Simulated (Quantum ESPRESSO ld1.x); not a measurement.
Species: Es+. Configuration: [Rn] 5f11 7s1.

All-electron calculation, Dirac Kohn-Sham, LDA (Slater exchange, Perdew-Zunger correlation), spin-unpolarised, spherical densities, point nucleus; open shells fill j = l - 1/2 first. Program: ld1.x of Quantum ESPRESSO 7.5.

Energy parts (Ry):
| part | energy |
|---|---|
| total | -67980.52 |
| kinetic | 87459.28 |
| electron-nucleus | -179412.76 |
| Hartree | 25040.41 |
| exchange-correlation | -1067.45 |

Orbitals (lengths in bohr, moments of r in powers of bohr):
orbital  occ.  eigenvalue (Ry)      <r>    <1/r>
1s1/2       2         -10207.3  0.01217    141.8
2s1/2       2         -1961.81  0.05023    36.45
2p1/2       2         -1895.48  0.04025    36.27
2p3/2       4         -1487.42  0.05149    24.82
3s1/2       2         -506.733   0.1314    13.11
3p1/2       2         -476.711   0.1229    12.98
3p3/2       4         -380.879   0.1430    9.936
3d3/2       4         -334.982   0.1228    9.843
3d5/2       6         -316.446   0.1285    9.282
4s1/2       2         -134.654   0.2837    5.619
4p1/2       2         -120.880   0.2809    5.499
4p3/2       4         -94.9645   0.3196    4.451
4d3/2       4         -73.5694   0.3134    4.281
4d5/2       6         -68.9510   0.3245    4.082
4f5/2       6         -40.7294   0.3077    3.843
4f7/2       8         -39.4547   0.3130    3.768
5s1/2       2         -31.1690   0.5776    2.549
5p1/2       2         -25.5313   0.5958    2.433
5p3/2       4         -18.8397   0.6776    2.031
5d3/2       4         -10.6896   0.7428    1.811
5d5/2       6         -9.70064   0.7710    1.730
6s1/2       2         -4.76408    1.279    1.055
6p1/2       2         -3.10645    1.430   0.9310
6p3/2       4         -2.08913    1.715   0.7527
5f5/2       6         -0.89645    1.138    1.190
5f7/2       5         -0.76543    1.186    1.148
7s1/2       1         -0.71902    3.495   0.3580
6d3/2       0         -0.51726    2.884   0.4454
6d5/2       0         -0.47221    3.086   0.4140
7p1/2       0         -0.45365    4.337   0.2858
7p3/2       0         -0.36713    5.045   0.2452
6f5/2       0         -0.07517    12.66  0.09508
6f7/2       0         -0.07497    12.73  0.09473

The highest occupied level is 7s1/2 at -9.783 eV. The density falls to 0.001 e/bohr^3 at r = 4.38 bohr. Summed over all electrons, <r^2> = 68.01 bohr^2, which gives a Langevin (diamagnetic) susceptibility term of -53.9 x 10^-6 cm^3/mol.

The calculation behind this took 1.4 s of wall time on one thread (processor not recorded).
